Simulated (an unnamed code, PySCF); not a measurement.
B(H)2(Me)(HOMe) (C₂H₉BO), SMILES BC.CO (of its parts, which are bonded in the computed structure), neutral, multiplicity 1. Atoms are numbered in the order given.

```xyz
13

B      0.9933    -0.4702     0.2728
H      1.0338    -1.4328    -0.4812
H      2.0734     0.0834     0.4309
C      0.1217    -0.6558     1.6050
H     -0.0242     0.2769     2.1812
H      0.6729    -1.3378     2.2750
H     -0.8697    -1.1167     1.4523
C     -1.0795     0.3562    -1.1778
O      0.2215     0.6651    -0.6903
H     -1.8034     0.2570    -0.3558
H     -0.9907    -0.6042    -1.6984
H     -1.3995     1.1346    -1.8845
H      0.2186     1.5034    -0.2101
```

Geometry optimised at PBE0-D3(BJ)/def2-SVP. The structure was generated by enumeration; whether it is a known compound was not checked.

Two levels are set side by side: PBE-D3(BJ)/def2-SVP (unnamed code) and PBE0-D3(BJ)/def2-SVP (unnamed code). Each level has its own optimised geometry; the coordinates shown are those of the second. Frequencies come from the Hessian of PySCF at each geometry. Differences are taken from unrounded values.

```tsv
quantity	PBE0-D3(BJ)
mean bond length (Å)	1.227
bond B1–C4 (Å)	1.603
bond B1–O9 (Å)	1.677
bond C8–O9 (Å)	1.423
bond B1–H2 (Å)	1.223
bond B1–H3 (Å)	1.224
bond C4–H5 (Å)	1.106
bond C4–H6 (Å)	1.104
bond C4–H7 (Å)	1.104
bond C8–H10 (Å)	1.100
bond C8–H11 (Å)	1.096
bond C8–H12 (Å)	1.099
bond O9–H13 (Å)	0.966
highest harmonic wavenumber (cm⁻¹)	3848
mean harmonic wavenumber (cm⁻¹)	1506
zero-point energy (kcal/mol)	71.02
```

What does PBE-D3(BJ) give, and how far is it from PBE0-D3(BJ)? (An estimate is asked for; the answer gives what the named calculation found.)


```json
[
 {"quantity": "mean bond length (Å)", "PBE-D3(BJ)": "1.237", "PBE-D3(BJ) minus PBE0-D3(BJ)": "0.010"},
 {"quantity": "bond B1–C4 (Å)", "PBE-D3(BJ)": "1.607", "PBE-D3(BJ) minus PBE0-D3(BJ)": "0.005"},
 {"quantity": "bond B1–O9 (Å)", "PBE-D3(BJ)": "1.695", "PBE-D3(BJ) minus PBE0-D3(BJ)": "0.018"},
 {"quantity": "bond C8–O9 (Å)", "PBE-D3(BJ)": "1.441", "PBE-D3(BJ) minus PBE0-D3(BJ)": "0.018"},
 {"quantity": "bond B1–H2 (Å)", "PBE-D3(BJ)": "1.231", "PBE-D3(BJ) minus PBE0-D3(BJ)": "0.008"},
 {"quantity": "bond B1–H3 (Å)", "PBE-D3(BJ)": "1.232", "PBE-D3(BJ) minus PBE0-D3(BJ)": "0.008"},
 {"quantity": "bond C4–H5 (Å)", "PBE-D3(BJ)": "1.114", "PBE-D3(BJ) minus PBE0-D3(BJ)": "0.009"},
 {"quantity": "bond C4–H6 (Å)", "PBE-D3(BJ)": "1.112", "PBE-D3(BJ) minus PBE0-D3(BJ)": "0.008"},
 {"quantity": "bond C4–H7 (Å)", "PBE-D3(BJ)": "1.112", "PBE-D3(BJ) minus PBE0-D3(BJ)": "0.008"},
 {"quantity": "bond C8–H10 (Å)", "PBE-D3(BJ)": "1.108", "PBE-D3(BJ) minus PBE0-D3(BJ)": "0.009"},
 {"quantity": "bond C8–H11 (Å)", "PBE-D3(BJ)": "1.104", "PBE-D3(BJ) minus PBE0-D3(BJ)": "0.008"},
 {"quantity": "bond C8–H12 (Å)", "PBE-D3(BJ)": "1.107", "PBE-D3(BJ) minus PBE0-D3(BJ)": "0.008"},
 {"quantity": "bond O9–H13 (Å)", "PBE-D3(BJ)": "0.978", "PBE-D3(BJ) minus PBE0-D3(BJ)": "0.012"},
 {"quantity": "highest harmonic wavenumber (cm⁻¹)", "PBE-D3(BJ)": "3671", "PBE-D3(BJ) minus PBE0-D3(BJ)": "-177"},
 {"quantity": "mean harmonic wavenumber (cm⁻¹)", "PBE-D3(BJ)": "1456", "PBE-D3(BJ) minus PBE0-D3(BJ)": "-49"},
 {"quantity": "zero-point energy (kcal/mol)", "PBE-D3(BJ)": "68.69", "PBE-D3(BJ) minus PBE0-D3(BJ)": "-2.33"}
]
```

GGA bonds tend to be longer and softer than those of functionals with exact exchange. Differences between two approximate levels are no errors against the true value.
